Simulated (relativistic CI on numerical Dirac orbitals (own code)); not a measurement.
Electric-dipole lines of Lr VII

These numbers are calculated, not measured: Dirac-Coulomb-Breit CI, KLI orbitals optimised for each configuration, model QED, unscaled Slater integrals (own radial code, finite nucleus).

Configurations in the expansion (outside the closed core [Xe] 4f14 5d10): 5f¹¹6s²6p⁶, 5f¹³6s²6p⁴, 5f¹²6s²6p⁵, 5f¹⁰6s²6p⁶6d, 5f¹⁰6s²6p⁶7s, 5f¹⁰6s²6p⁶7p, 5f¹³6p⁶, 5f¹³6s6p⁵, 5f¹²6s6p⁶, 5f¹⁰6s²6p⁶8s, 5f¹⁰6s²6p⁶8p, 5f¹²6p⁶7s. Levels of other configurations are missing.

```csv
λ vac (Å),Lower,Upper,A (s⁻¹),gf,Branching (%)
388.89,5f¹¹6s²6p⁶ ⁴I°15/2 [1],5f¹⁰6s²6p⁶6d ⁴K17/2 [185],2.15e+08,8.76e-02,99.1
391.25,5f¹¹6s²6p⁶ ⁴I°15/2 [1],5f¹⁰6s²6p⁶6d ⁴H13/2 [180],4.40e+08,1.41e-01,56.1
393.71,5f¹¹6s²6p⁶ ⁴I°15/2 [1],5f¹⁰6s²6p⁶6d ⁴I15/2 [175],8.92e+07,3.32e-02,67.3
396.30,5f¹¹6s²6p⁶ ⁴I°15/2 [1],5f¹⁰6s²6p⁶6d ⁴I15/2 [168],2.54e+08,9.55e-02,82.1
398.64,5f¹¹6s²6p⁶ ⁴I°15/2 [1],5f¹⁰6s²6p⁶6d ⁶H13/2 [162],1.85e+08,6.19e-02,38.3
401.43,5f¹¹6s²6p⁶ ⁴I°15/2 [1],5f¹⁰6s²6p⁶6d ⁴I15/2 [154],4.24e+08,1.64e-01,93.3
404.73,5f¹¹6s²6p⁶ ⁴I°15/2 [1],5f¹⁰6s²6p⁶6d ⁶I15/2 [145],1.21e+08,4.75e-02,53.8
408.01,5f¹¹6s²6p⁶ ⁴I°15/2 [1],5f¹⁰6s²6p⁶6d ⁴H13/2 [140],1.03e+08,3.61e-02,34.4
409.37,5f¹¹6s²6p⁶ ²G°9/2 [2],5f¹⁰6s²6p⁶6d ⁴G9/2 [183],2.76e+08,6.94e-02,48.7
410.44,5f¹¹6s²6p⁶ ²H°11/2 [3],5f¹⁰6s²6p⁶6d ⁶G11/2 [193],1.51e+08,4.58e-02,69.7
413.02,5f¹¹6s²6p⁶ ²H°11/2 [3],5f¹⁰6s²6p⁶6d ⁴G11/2 [184],2.61e+08,8.00e-02,65.0
415.23,5f¹¹6s²6p⁶ ²H°11/2 [3],5f¹⁰6s²6p⁶6d ⁴H13/2 [180],2.63e+08,9.53e-02,33.6
415.97,5f¹¹6s²6p⁶ ²P°3/2 [4],5f¹⁰6s²6p⁶6d ⁴F5/2 [189],6.86e+08,1.07e-01,81.8
416.98,5f¹¹6s²6p⁶ ⁴I°15/2 [1],5f¹⁰6s²6p⁶6d ⁴H13/2 [125],2.07e+08,7.55e-02,37.6
417.04,5f¹¹6s²6p⁶ ⁴I°13/2 [5],5f¹⁰6s²6p⁶6d ⁴I13/2 [195],2.88e+08,1.05e-01,83.2
417.67,5f¹¹6s²6p⁶ ⁴I°15/2 [1],5f¹⁰6s²6p⁶6d ⁴I15/2 [124],3.87e+08,1.62e-01,99.7
418.20,5f¹¹6s²6p⁶ ²H°11/2 [3],5f¹⁰6s²6p⁶6d ⁴G11/2 [174],1.48e+08,4.66e-02,29.9
424.99,5f¹¹6s²6p⁶ ⁴I°15/2 [1],5f¹⁰6s²6p⁶6d ⁴I15/2 [120],5.31e+08,2.30e-01,97.9
425.11,5f¹¹6s²6p⁶ ²H°11/2 [3],5f¹⁰6s²6p⁶6d ⁴G11/2 [157],2.02e+08,6.56e-02,73.2
425.37,5f¹¹6s²6p⁶ ⁴I°15/2 [1],5f¹⁰6s²6p⁶6d ⁶L17/2 [119],1.50e+08,7.33e-02,99.5
430.73,5f¹¹6s²6p⁶ ²G°9/2 [2],5f¹⁰6s²6p⁶6d ⁴G11/2 [137],1.14e+08,3.81e-02,61.3
431.45,5f¹¹6s²6p⁶ ⁴I°13/2 [5],5f¹⁰6s²6p⁶6d ⁶H13/2 [162],1.94e+08,7.59e-02,40.1
433.54,5f¹¹6s²6p⁶ ²G°9/2 [2],5f¹⁰6s²6p⁶6d ⁴G11/2 [134],3.42e+08,1.16e-01,64.6
434.15,5f¹¹6s²6p⁶ ²H°11/2 [3],5f¹⁰6s²6p⁶6d ⁴H13/2 [140],1.25e+08,4.94e-02,41.6
435.11,5f¹¹6s²6p⁶ ⁴I°15/2 [1],5f¹⁰6s²6p⁶6d ⁶I17/2 [109],3.02e+08,1.54e-01,99.4
437.16,5f¹¹6s²6p⁶ ²G°9/2 [2],5f¹⁰6s²6p⁶6d ⁴G11/2 [129],5.15e+08,1.77e-01,73.9
438.08,5f¹¹6s²6p⁶ ²H°11/2 [3],5f¹⁰6s²6p⁶6d ⁴G11/2 [134],1.11e+08,3.85e-02,21.0
438.59,5f¹¹6s²6p⁶ ⁴I°13/2 [5],5f¹⁰6s²6p⁶6d ⁶I15/2 [145],1.03e+08,4.75e-02,45.9
444.32,5f¹¹6s²6p⁶ ²H°11/2 [3],5f¹⁰6s²6p⁶6d ⁴H13/2 [125],2.56e+08,1.06e-01,46.5
450.47,5f¹¹6s²6p⁶ ⁴F°7/2 [9],5f¹⁰6s²6p⁶6d ⁴G9/2 [181],2.12e+08,6.45e-02,53.2
```

Terms are leading LS components. Brackets give the number of a level in order of energy, since labels repeat. The list gives strong lines, with weight on those to low levels, without lines whose two gauges differ by over a factor of 2.5, among the lowest 200 of 2829 levels, so that lines to higher ones, which can be the strongest, are missing. Levels whose partners in the same complex of configurations lie outside the list can be far off, and so can their lines. Rates are taken at the computed energies, electric ones in the length gauge.

At this charge configurations can still be misplaced by up to about 7 % of their energy. Terms inside the open d or f shell come out 10 to 20 % too wide with unscaled integrals. Levels and lines within the n = 5 or 6 shells can be off by up to 10 % or somewhat more, and those that change n by about 2 %, since core polarisation is missing. Levels that differ in their count of f electrons can be misplaced by several ten thousand cm⁻¹, since the correlation energy of f electrons is missing or only estimated; rates across such gaps can be off by orders of magnitude.

LS names give the leading component of a level, which can be under half, so a name can repeat, a term be missing and a line seem to break the LS rules.

The calculation behind this took 5.5 s on one thread (processor not recorded).
